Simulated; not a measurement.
Redistribution: C4H8F2O + C2H6 → C4H9FO + C2H5F

Gas-phase species: C4H8F2O `FCCCOCF`, singlet; C2H6 (ethane) `CC`, singlet; C4H9FO `COCCCF`, singlet; C2H5F `CCF`, singlet. The partners trade F for H; both sit on C, so the bond types are kept.

Shapes, held fixed at every level: PBE0-D4/def2-TZVP. Flexible molecules stand in one conformer, not always the lowest. Programs: an electronic-structure code. Electronic energies: no zero-point or thermal term.

```json
{"level": "HF/def2-TZVPP", "kind": "Hartree–Fock", "ΔE (kJ/mol)": "+27.1", "less CCSD(T)/CBS estimate": "-5.1"}
{"level": "PBE-D4/def2-TZVPP", "kind": "GGA", "ΔE (kJ/mol)": "+34.8", "less CCSD(T)/CBS estimate": "+2.6"}
{"level": "r2SCAN-D4/def2-TZVPP", "kind": "meta-GGA", "ΔE (kJ/mol)": "+35.2", "less CCSD(T)/CBS estimate": "+3.0"}
{"level": "PBE0-D4/def2-TZVPP", "kind": "global hybrid", "ΔE (kJ/mol)": "+33.7", "less CCSD(T)/CBS estimate": "+1.5"}
{"level": "wB97M-V/def2-TZVPP", "kind": "range-separated hybrid", "ΔE (kJ/mol)": "+34.3", "less CCSD(T)/CBS estimate": "+2.1"}
{"level": "CCSD/def2-TZVPP", "kind": "coupled cluster or CI", "ΔE (kJ/mol)": "+32.4", "less CCSD(T)/CBS estimate": "+0.2"}
{"level": "CCSD(T)/CBS estimate", "kind": "coupled cluster or CI", "ΔE (kJ/mol)": "+32.2", "less CCSD(T)/CBS estimate": "0.0"}
```

The highest level, CCSD(T)/CBS estimate, gives ΔE = +32.2 kJ/mol; the levels span +27.1 to +35.2. The column of differences is taken from that level and isn't an error. No measured value is set beside it here. The CBS estimate extrapolates MP2 from def2-TZVPP and def2-QZVPP and adds CCSD(T) − MP2 in the triple-zeta set, cores frozen.

Time and hardware: 27 timed runs behind this (inputs of 8 to 15 atoms) took 0.65 s to 5 min of wall time each (median 3.8 s), on 2 to 8 threads of AMD EPYC 7R13 or Arm Neoverse V2 (where recorded), plus one NVIDIA H100 GPU for 6 of the runs. Some hosts and some GPUs were shared with other jobs. The program was a development build.
